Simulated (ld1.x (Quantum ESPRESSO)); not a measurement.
Building the PAW potential for chromium (Cr) (revPBE, scalar-relativistic).

Input for ld1.x (Quantum ESPRESSO) 7.5:

```
&input
   title='Cr', zed=24., rel=1, dft='REVPBE', iswitch=3,
   config='[Ar] 3d5 4s1 4p0',
   nld=3, rlderiv=3.20, eminld=-5.0, emaxld=5.0, deld=0.02
 /
 &inputp
   pseudotype=3, lpaw=.true., tm=.true., lloc=-1, rcloc=1.40,
   nlcc=.true., new_core_ps=.true.,
   which_augfun='GAUSS', rmatch_augfun=0.80,
   file_pseudopw='Cr.UPF', file_wfcaegen='ae.wfc', file_wfcncgen='nc.wfc', file_beta='beta', file_chi='chi', file_wfcusgen='us.wfc'
 /
6
4S  1  0   1.00   0.00  2.40  2.95  0.0
4S  1  0   0.00   1.85  2.40  2.95  0.0
3P  2  1   6.00   0.00  1.80  2.10  0.0
4P  3  1   0.00   0.00  1.80  2.10  0.0
3D  3  2   5.00   0.00  1.05  1.40  0.0
3D  3  2   0.00   0.45  1.05  1.40  0.0
 &test
   configts(1)='3p6 3d5 4s1 4p0'
 /
```

Command:

```bash
ld1.x < Cr.in > Cr.out
```

Output (shortened: banner, matrices, multipoles, cross overlaps and the repeated all-electron block are left out):

```
Program LD1 v.7.5
     --------------------------- All-electron run ----------------------------

     Cr
     scalar relativistic calculation

     atomic number is 24.00
     dft =REVPBE   lsd =0 sic =0 latt =0  beta=0.20 tr2=1.0E-14
     Exchange-correlation= REVPBE
                           (   1   4   4   4   0   0   0)
     mesh =1183 r(mesh) =  99.18097 a.u. xmin = -7.00 dx = 0.01250
     1 Ry =  13.60569312 eV, c = 137.03599908

     n l     nl                  e(Ry)          e(Ha)          e(eV)
     1 0     1S 1( 2.00)      -432.2863      -216.1431     -5881.5541
     2 0     2S 1( 2.00)       -49.0420       -24.5210      -667.2510
     2 1     2P 1( 6.00)       -41.2055       -20.6028      -560.6295
     3 0     3S 1( 2.00)        -5.4411        -2.7206       -74.0305
     3 1     3P 1( 6.00)        -3.3393        -1.6697       -45.4340
     3 2     3D 1( 5.00)        -0.2094        -0.1047        -2.8497
     4 0     4S 1( 1.00)        -0.2891        -0.1445        -3.9332
     4 1     4P 1( 0.00)        -0.0710        -0.0355        -0.9654

     final scf error:  5.5E-15 reached in  40 iterations

     Etot =   -2101.324911 Ry,   -1050.662456 Ha,  -28589.981897 eV

     Ekin =    2122.600392 Ry,    1061.300196 Ha,   28879.449558 eV
     Encl =   -5014.208794 Ry,   -2507.104397 Ha,  -68221.786110 eV
     Eh   =     887.779941 Ry,     443.889971 Ha,   12078.861440 eV
     Exc  =     -97.496450 Ry,     -48.748225 Ha,   -1326.506785 eV

     normalization and overlap integrals

     s(1S/1S) =  1.000000  <r> =   0.0635  <r2> =    0.0054  r(max) =   0.0417
     s(2S/2S) =  1.000000  <r> =   0.2930  <r2> =    0.1014  r(max) =   0.2428
     s(2P/2P) =  1.000000  <r> =   0.2598  <r2> =    0.0831  r(max) =   0.1988
     s(3S/3S) =  1.000000  <r> =   0.9018  <r2> =    0.9395  r(max) =   0.7764
     s(3P/3P) =  1.000000  <r> =   0.9659  <r2> =    1.1029  r(max) =   0.7961
     s(3D/3D) =  1.000000  <r> =   1.5164  <r2> =    3.3359  r(max) =   0.8369
     s(4S/4S) =  1.000000  <r> =   3.4531  <r2> =   13.9610  r(max) =   2.7786
     s(4P/4P) =  1.000000  <r> =   5.4304  <r2> =   35.7169  r(max) =   3.9430

     ------------------------ End of All-electron run ------------------------

     --------------------- Generating PAW atomic setup --------------------

      Generating local potential from pseudized AE potential:
      Matching radius rcloc =   1.4000

      Local pseudo, rcloc= 1.415 Estimated cut-off energy=    12.46 Ry

      Computing core charge for nlcc:

       r > 0.46 : true rho core
      Core charge pseudized with two Bessel functions
      Integrated core pseudo-charge :   8.16
      Wfc-us  4S rcutus= 2.921  Estimated cut-off energy=     5.29 Ry
      Wfc-us  4S rcutus= 2.921  Estimated cut-off energy=    11.02 Ry
      Wfc-us  3P rcutus= 2.111  Estimated cut-off energy=    19.71 Ry
      Wfc-us  4P rcutus= 2.111  Estimated cut-off energy=    37.32 Ry
      Wfc-us  3D rcutus= 1.415  Estimated cut-off energy=    56.94 Ry
      Wfc-us  3D rcutus= 1.415  Estimated cut-off energy=    60.47 Ry

     Required augmentation: GAUSS   radius:    0.800000
     Message from routine us2paw:
     GAUSS augmentation functions are ususally harder than BESSEL; use BESSEL instead unless you have discontinuity in local potential

     Estimated PAW energy = -198.057225 Ryd

     ------------------- End of pseudopotential generation -------------------

     Computing logarithmic derivative in   3.20822
     Computing logarithmic derivative in   3.20822
     Computing the partial wave expansion
     R is outside the sphere for l=    0 j= 0.00
     R is outside the sphere for l=    0 j= 0.00
     R is outside the sphere for l=    1 j= 0.00
     R is outside the sphere for l=    1 j= 0.00
     R is outside the sphere for l=    2 j= 0.00
     R is outside the sphere for l=    2 j= 0.00

     ---------------------- Testing the pseudopotential ----------------------

     Cr
     scalar relativistic calculation

     atomic number is 24.00   valence charge is 12.00
     dft = SLA  PW   REVX PBC   lsd =0 sic =0 latt =0  beta=0.20 tr2=1.0E-14
     mesh =1183 r(mesh) =  99.18097 xmin = -7.00 dx = 0.01250

     n l     nl             e AE (Ry)        e PS (Ry)    De AE-PS (Ry)
     2 1     3P   1( 6.00)       -3.33934       -3.33936        0.00002
     3 2     3D   1( 5.00)       -0.20945       -0.20947        0.00002
     1 0     4S   1( 1.00)       -0.28908       -0.28909        0.00001
     3 1     4P   1( 0.00)       -0.07095       -0.07097        0.00002

     eps = 8.5E-15  iter =  7

     Etot =   -2101.324911 Ry,   -1050.662456 Ha,  -28589.981897 eV
     Etotps =  -198.057227 Ry,     -99.028614 Ha,   -2694.705853 eV

     Ekin =     156.958895 Ry,      78.479447 Ha,    2135.534555 eV
     Encl =    -360.565919 Ry,    -180.282960 Ha,   -4905.749247 eV
     Ehrt =     103.046225 Ry,      51.523112 Ha,    1402.015309 eV
     Ecxc =     -97.496427 Ry,     -48.748214 Ha,   -1326.506470 eV
     (Ecc =     -29.238953 Ry,     -14.619476 Ha,    -397.816217 eV)

     ---------------------- End of pseudopotential test ----------------------
```

Note: ghost state, extra bound levels that the all-electron valence spectrum of the same l lacks: s at -64.5 eV (p not tested). A true bound ghost makes a file unfit for plane-wave use. Its overlap operator is not positive definite in a basis up to 400 Ry (lowest eigenvalue p -92.37), so the file is unfit for use: the generalised eigenproblem breaks down once the basis is large enough, and its test numbers describe a broken file.

Generation and configuration tests took about 4 s on one core of a shared server CPU.
